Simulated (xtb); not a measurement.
C6H15Ge, charge -1, singlet, geometry from GFN2-xTB of the parent state (a state made from the parent by changing its charge); GFN1-xTB (xtb).

Input for xtb:
```
$ xtb mol.xyz --gfn 1 --chrg -1 --uhf 0 --json

# file mol.xyz
22

C     -1.57145872    -2.22150581     0.50969305
C     -0.91245259    -1.81003440    -0.79572773
Ge     0.12284013    -0.04244397    -0.62153642
C     -1.27114751     1.29773669     0.07701204
C     -0.71820881     2.68061609     0.36771047
C      1.39590716    -0.35918176     0.96575665
C      2.63117550     0.52419284     0.98083164
H     -2.06971566    -3.18549676     0.39762252
H     -0.83442010    -2.31321421     1.30514925
H     -2.31784538    -1.49110771     0.81428645
H     -0.21367059    -2.58178824    -1.12011506
H     -1.66357524    -1.70263136    -1.57837238
H     -2.08559551     1.36184177    -0.64482459
H     -1.66887252     0.85558435     0.99195532
H      0.07903594     2.62772987     1.10646475
H     -1.49685001     3.33713303     0.75788393
H     -0.31609015     3.13257028    -0.53717094
H      0.80258919    -0.18947991     1.86580780
H      1.69259015    -1.40829896     0.94840887
H      2.35619036     1.57694453     0.98932034
H      3.24136662     0.34191919     0.09825833
H      3.24108864     0.32555962     1.86283402
```

What the program printed (banner, timings and long lists left out):

```
   ID    Z sym.   atoms
    1    6 C      1, 2, 4-7
    2   32 Ge     3
    3    1 H      8-22

           -------------------------------------------------
          |                Calculation Setup                |
           -------------------------------------------------

           -------------------------------------------------
          |                 G F N 1 - x T B                 |
           -------------------------------------------------

          ...................................................
          :                      SETUP                      :
          :.................................................:
          :  # basis functions                  64          :
          :  # atomic orbitals                  63          :
          :  # shells                           45          :
          :  # electrons                        44          :
          :  # halogen bonds                     0          :
          :  max. iterations                   250          :
          :  Hamiltonian                  GFN1-xTB          :
          :  restarted?                      false          :
          :  GBSA solvation                  false          :
          :  PC potential                    false          :
          :  electronic temp.          300.0000000     K    :
          :  accuracy                    1.0000000          :
          :  -> integral cutoff          0.2500000E+02      :
          :  -> integral neglect         0.1000000E-07      :
          :  -> SCF convergence          0.1000000E-05 Eh   :
          :  -> wf. convergence          0.2000000E-04 e    :
          :  Broyden damping             0.4000000          :
          :  net charge                         -1          :
          :  unpaired electrons                  0          :
          ...................................................

 iter      E             dE          RMSdq      gap      omega  full diag
   1    -22.9005807 -0.229006E+02  0.780E+00    4.79       0.0  T
   2    -22.9403478 -0.397671E-01  0.466E+00    4.84       1.0  T
   3    -22.9492777 -0.892985E-02  0.852E-01    5.17       1.0  T
   4    -22.9596620 -0.103843E-01  0.670E-01    5.42       1.0  T
   5    -22.9828202 -0.231582E-01  0.932E-01    5.77       1.0  T
   6    -22.9404556  0.423646E-01  0.905E-01    4.81       1.0  T
   7    -22.9240069  0.164486E-01  0.174E+00    4.70       1.0  T
   8    -22.9426430 -0.186361E-01  0.804E-01    4.86       1.0  T
   9    -22.9508127 -0.816971E-02  0.640E-01    5.13       1.0  T
  10    -22.9679978 -0.171851E-01  0.794E-01    5.49       1.0  T
  11    -22.9507453  0.172525E-01  0.641E-01    5.13       1.0  T
  12    -22.9412514  0.949391E-02  0.876E-01    4.82       1.0  T
  13    -22.9358028  0.544854E-02  0.118E+00    4.74       1.0  T
  14    -22.9327159  0.308689E-02  0.135E+00    4.72       1.0  T
  15    -22.9341279 -0.141194E-02  0.127E+00    4.73       1.0  T
  16    -22.9386903 -0.456240E-02  0.102E+00    4.77       1.0  T
  17    -22.9423860 -0.369575E-02  0.820E-01    4.85       1.0  T
  18    -22.9446897 -0.230370E-02  0.723E-01    4.92       1.0  T
  19    -22.9468430 -0.215329E-02  0.667E-01    4.99       1.0  T
  20    -22.9498420 -0.299895E-02  0.641E-01    5.10       1.0  T
  21    -22.9587750 -0.893298E-02  0.699E-01    5.34       1.0  T
  22    -22.9731242 -0.143492E-01  0.844E-01    5.55       1.0  T
  23    -23.0121078 -0.389836E-01  0.115E+00    5.82       1.0  T
  24    -23.2230306 -0.210923E+00  0.198E+00    6.19       1.0  T
  25    -24.2778640 -0.105483E+01  0.357E+00    5.66       1.0  T
  26    -24.2674519  0.104121E-01  0.356E+00    5.67       1.0  T
  27    -29.6652029 -0.539775E+01  0.690E+00    3.83       1.0  T
  28    -23.1872371  0.647797E+01  0.192E+00    6.38       1.0  T
  29    -26.8958712 -0.370863E+01  0.540E+00    4.55       1.0  T
  30    -38.0726466 -0.111768E+02  0.975E+00    2.80       1.0  T
[...]
 220   -139.1797964 -0.566325E+00  0.735E+01    0.48       1.0  T
 221   -138.9206361  0.259160E+00  0.683E+01    0.45       1.0  T
 222   -138.1998345  0.720802E+00  0.699E+01    0.37       1.0  T
 223   -138.1356417  0.641928E-01  0.725E+01    0.43       1.0  T
 224   -137.9866814  0.148960E+00  0.774E+01    0.57       1.0  T
 225   -137.9872022 -0.520789E-03  0.786E+01    0.63       1.0  T
 226   -138.4052376 -0.418035E+00  0.719E+01    0.68       1.0  T
 227   -138.4765846 -0.713470E-01  0.698E+01    0.78       1.0  T
 228   -138.4965681 -0.199835E-01  0.695E+01    0.78       1.0  T
 229   -138.1952984  0.301270E+00  0.730E+01    0.84       1.0  T
 230   -138.1337667  0.615317E-01  0.741E+01    0.84       1.0  T
 231   -138.1057963  0.279704E-01  0.744E+01    0.85       1.0  T
 232   -137.9541533  0.151643E+00  0.740E+01    0.98       1.0  T
 233   -138.0017439 -0.475906E-01  0.677E+01    1.29       1.0  T
 234   -138.9663933 -0.964649E+00  0.582E+01    1.25       1.0  T
 235   -142.1408673 -0.317447E+01  0.497E+01    0.60       1.0  T
 236   -141.6038292  0.537038E+00  0.505E+01    0.51       1.0  T
 237   -139.2270754  0.237675E+01  0.553E+01    1.16       1.0  T
 238   -142.3720864 -0.314501E+01  0.473E+01    0.92       1.0  T
 239   -141.8901515  0.481935E+00  0.485E+01    0.47       1.0  T
 240   -141.0229842  0.867167E+00  0.505E+01    0.56       1.0  T
 241   -140.9965412  0.264430E-01  0.505E+01    0.51       1.0  T
 242   -141.9001950 -0.903654E+00  0.493E+01    0.53       1.0  T
 243   -141.9131402 -0.129452E-01  0.491E+01    0.57       1.0  T
 244   -142.1443649 -0.231225E+00  0.480E+01    0.71       1.0  T
 245   -142.1475031 -0.313819E-02  0.475E+01    0.69       1.0  T
 246   -142.1394638  0.803934E-02  0.459E+01    0.59       1.0  T
 247   -142.2175285 -0.780647E-01  0.443E+01    0.57       1.0  T
 248   -142.1793052  0.382233E-01  0.434E+01    0.48       1.0  T
 249   -142.1815769 -0.227175E-02  0.431E+01    0.47       1.0  T
 250   -142.1647005  0.168764E-01  0.430E+01    0.45       1.0  T

   *** convergence criteria cannot be satisfied within 250 iterations ***

         #    Occupation            Energy/Eh            Energy/eV
      -------------------------------------------------------------
         1        2.0000         -182.7612301           -4973.1862
       ...           ...                  ...                  ...
        16        2.0000           -4.7680473            -129.7452
        17        2.0000           -4.4661685            -121.5306
        18        2.0000           -4.3709598            -118.9399
        19        2.0000           -3.0075264             -81.8390
        20        2.0000           -1.9320534             -52.5738
        21        2.0000           -1.6034012             -43.6308
        22        1.9997           -1.5309273             -41.6587 (HOMO)
        23        0.0003           -1.5143256             -41.2069 (LUMO)
        24                         -1.4705872             -40.0167
        25                         -1.3805388             -37.5664
        26                         -1.3416098             -36.5071
ERROR STOP

Error termination. Backtrace:
        27                         -1.3116424             -35.6916
       ...                                ...                  ...
        63                         31.6932712             862.4178
      -------------------------------------------------------------
                  HL-Gap            0.0166018 Eh            0.4518 eV
             Fermi-level           -1.5226264 Eh          -41.4328 eV

########################################################################
[ERROR] Program stopped due to fatal error
-3- Single point calculation terminated
-2- xtb_calculator_singlepoint: Electronic structure method terminated
-1- scf: Self consistent charge iterator did not converge
########################################################################

abnormal termination of xtb
```

The run did not converge; its last values are not results.
